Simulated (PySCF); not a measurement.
Two species compared at the same levels of theory.

First species: C₆H₁₈N₂Si.
Numbering: `[CH3:1][CH2:2][CH2:3][N:4]([NH:5][CH3:6])[SiH:7]([CH3:8])[CH3:9]` (hydrogens: H10, H11, H12 on C1; H13, H14 on C2; H15, H16 on C3; H17 on N5; H18, H19, H20 on C6; H21 on Si7; H22, H23, H24 on C8; H25, H26, H27 on C9)

Second species: CH12O2Si4.
SMILES: `[SiH3]C[SiH2]O[SiH2]O[SiH3]`

Levels: PBE0/pcSseg-1 for dipole moment, HOMO energy, LUMO energy and HOMO–LUMO gap; GFN2-xTB for rotational constant A and rotational constant C. Geometries: GFN2-xTB. Each species is one conformer at its optimised geometry, gas phase, non-relativistic unless stated; the electronic structure was computed with PySCF and density fitting.

The conformers computed, where there is a choice (atom-mapped SMILES and torsion angles):
- `[CH3:1][CH2:2][CH2:3][N:4]([NH:5][CH3:6])[SiH:7]([CH3:8])[CH3:9]`: C1–C2–C3–N4 -65°, C2–C3–N4–N5 -73°, C3–N4–N5–C6 118°, C3–N4–Si7–C8 17°
- `[SiH3:1][CH2:2][SiH2:3][O:4][SiH2:5][O:6][SiH3:7]`: Si1–C2–Si3–O4 54°, C2–Si3–O4–Si5 -156°, Si3–O4–Si5–O6 -15°, O4–Si5–O6–Si7 -7°

Values for the first species:

| Item | Value |
| --- | --- |
| Dipole moment | 0.49 D |
| HOMO energy | -6.20 eV |
| LUMO energy | 1.36 eV |
| HOMO–LUMO gap | 7.56 eV |
| Rotational constant A | 1.399 GHz |
| Rotational constant C | 0.873 GHz |

Task: Estimate the same properties for the second species, and the change in each.

Result: 
| property | first | second | second less first |
| --- | --- | --- | --- |
| dipole moment | 0.49 D | 1.03 D | +0.54 D |
| HOMO energy | -6.20 eV | -8.34 eV | -2.14 eV |
| LUMO energy | 1.36 eV | 0.15 eV | -1.21 eV |
| HOMO–LUMO gap | 7.56 eV | 8.49 eV | +0.93 eV |
| rotational constant A | 1.399 GHz | 2.487 GHz | +1.088 GHz |
| rotational constant C | 0.873 GHz | 0.455 GHz | -0.418 GHz |

On the first: A dipole of 0.49 D is allowed in C1, and pure rotational transitions are dipole-allowed. In atomic units the dipole is 0.19 e·bohr (1 au = 2.5417 D).

On the second: The dipole matches unit charges of opposite sign 0.22 Å apart (1 e·Å = 4.8032 D).

Of two timed runs behind this (PBE0/pcSseg-1 NMR shielding; inputs of 19 to 27 atoms), the shorter needed 46 s of wall time and the longer 56 s, on one thread of Arm Neoverse V2 (where recorded). Some hosts were shared, so the times are rough.
